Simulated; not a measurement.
Reactions of H8Si2Sn, SMILES `[SiH3][SiH2][SnH3]`.

Computed with an electronic-structure code on PBE0-D4/def2-TZVP structures; ΔE is electronic, products minus reactants. CBS: MP2 limit from def2 TZ/QZ plus the TZ coupled-cluster correction, frozen cores. This one scheme is used for every species. Double bonds are as drawn, so ΔE can hold a change between cis and trans. Functionals use def2-TZVPP. def2 core potentials past Kr. For Ge, I, Sn outer-core shells are correlated without core-valence functions, which leaves a few kJ/mol of doubt a bond. Scalar relativity is left out up to krypton. One conformer a species, not always the lowest.

| reaction | MP2/CBS(def2) (kJ/mol) | B2PLYP (kJ/mol) | CCSD(T)/CBS(def2) (kJ/mol) |
| --- | --- | --- | --- |
| `[SiH3][SiH2][SnH3]` + `[NH2][GeH3]` → `[SiH3][NH][GeH3]` + `[SiH3][SnH3]` | -51 | -49 | -45 |
| `[SiH3][SiH2][SnH3]` + `C/C=C(\F)C=S` → `C/C=C(\F)[SiH3]` + `S=C[SiH2][SnH3]` | 15 | 22 | 18 |
| `[SiH3][SiH2][SnH3]` + `FCC1=CC1` → `[SnH3][CH2]C1=CC1` + `F[SiH2][SiH3]` | -180 | -162 | -165 |
| `[SiH3][SiH2][SnH3]` + `[CH3][AlH]/[CH]=C/I` → `[CH3][AlH][SiH2][SnH3]` + `[SiH3]/C=C/I` | 14 | 14 | 12 |
| `[SiH3][SiH2][SnH3]` + `C=C[SiH2][AlH2]` → `C=C[SiH2][SnH3]` + `[AlH2][SiH2][SiH3]` | -6 | -6 | -6 |
| `[SiH3][SiH2][SnH3]` + `OC[NH][GeH3]` → `[SiH3][SiH2][NH][GeH3]` + `O[CH2][SnH3]` | -23 | -21 | -19 |
| `[SiH3][SiH2][SnH3]` + `OC(O)=CF` → `OC(O)=[CH][SnH3]` + `F[SiH2][SiH3]` | -202 | -182 | -186 |
| `[SiH3][SiH2][SnH3]` + `[AlH2][SH]` → `[AlH2][S][SnH3]` + `[SiH3][SiH3]` | -38 | -33 | -34 |
| `[SiH3][SiH2][SnH3]` + `BO[CH2][GeH3]` → `[BH2][SnH2][SiH2][SiH3]` + `O[CH2][GeH3]` | 155 | 167 | 155 |
| `[SiH3][SiH2][SnH3]` + `N[SiH2]F` → `F[SiH2]N[SiH3]` + `[SiH3][SnH3]` | -47 | -45 | -42 |

Largest T1 diagnostic: 0.016, for `C/C=C(\F)C=S`.

Wall-clock times of runs on species here (5 to 13 atoms): PBE0-D4/def2-TZVPP single point (29 runs), 1.2 to 4.5 s each on 2 to 4 threads, plus one NVIDIA H100 GPU for one of the runs; PBE0-D4/def2-TZVP vibrational analysis (19 runs), 20 s to 3.4 min each on 2 to 4 threads, plus one NVIDIA H100 GPU for one of the runs. They ran on various AMD EPYC, Arm Neoverse and Intel Xeon processors (where recorded). Some hosts and some GPUs were shared with other jobs. The program was a development build.
